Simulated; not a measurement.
The same groups moved round the core (thiophene fluoro+boryl). Isolated molecules, 0 K electronic values unless said otherwise. One relaxed conformer stands for each flexible species; it need not be the lowest. Strings in code marks are SMILES.

Quantity: electronic energy of isomers of C4H4BFS relative to `Bc1sccc1F`, in eV. The restricted reference of `Bc1ccc(F)s1`, `Bc1ccsc1F`, `Bc1csc(F)c1`, `Bc1cscc1F` and `Bc1sccc1F` is unstable towards unrestricted orbitals.

A: `Bc1ccc(F)s1`
B: `Bc1cscc1F`
C: `Bc1csc(F)c1`
D: `Bc1ccsc1F`

Task: Put the candidates in order of electronic energy of isomers of C4H4BFS relative to `Bc1sccc1F`, lowest first, for frozen-core CCSD(T)/cc-pVTZ // B3LYP-D3(BJ)/def2-SVP.

Result: A (0.155 eV), B (0.181 eV), D (0.304 eV), C (0.358 eV)
